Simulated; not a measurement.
Reactions of AlClH$_{4}$OSi, SMILES `O[SiH2][AlH][Cl]`.

Program: an electronic-structure code. Geometries: PBE0-D4/def2-TZVP. ΔE: electronic, gas phase. CCSD(T)/CBS adds triple-zeta CCSD(T) − MP2 to the extrapolated MP2 energy (def2 sets, frozen cores). This one scheme is used for every species. def2 core potentials past Kr. For Te outer-core shells are correlated without core-valence functions, which leaves a few kJ/mol of doubt a bond. Scalar relativity is left out up to krypton. One conformer a species, not always the lowest.

(1) Order these by ΔE at CCSD(T)/CBS, lowest first. (Best estimate.)
A. `O[SiH2][AlH][Cl]` + `[NH2][ZnH]` → `[NH2][Zn][AlH][Cl]` + `O[SiH3]`
B. `O[SiH2][AlH][Cl]` + `O[Si](F)(Cl)Cl` → `O[SiH2]O[Si](F)(Cl)Cl` + `[AlH2][Cl]`
C. `O[SiH2][AlH][Cl]` + H₂Te → `O[SiH2][TeH]` + `[AlH2][Cl]`
D. `O[SiH2][AlH][Cl]` + `CNC` → `C[N](C)[AlH][Cl]` + `O[SiH3]`
E. `O[SiH2][AlH][Cl]` + `N=C=O` → `O=C=[N][AlH][Cl]` + `O[SiH3]`
F. `O[SiH2][AlH][Cl]` + `[SiH3]N[SiH3]` → `[SiH3][N]([SiH3])[AlH][Cl]` + `O[SiH3]`
G. `O[SiH2][AlH][Cl]` + CH₃SH → `O[SiH2]CS` + `[AlH2][Cl]`

Largest T1 diagnostic: 0.018, for `N=C=O`.

## Answers

(1) E (-152.8 kJ/mol), B (-138.7 kJ/mol), F (-116.6 kJ/mol), D (-104.9 kJ/mol), C (-72.2 kJ/mol), A (-44.8 kJ/mol), G (-13.3 kJ/mol).

Wall times of runs on species here: PBE0-D4/def2-TZVP vibrational analysis (16 runs), 1.5 s to 2.8 min each. They ran on 2 to 4 threads of various AMD EPYC, Arm Neoverse and Intel Xeon processors (where recorded), plus one NVIDIA H100 GPU for one of the runs. Some shared hosts and GPUs; development build.
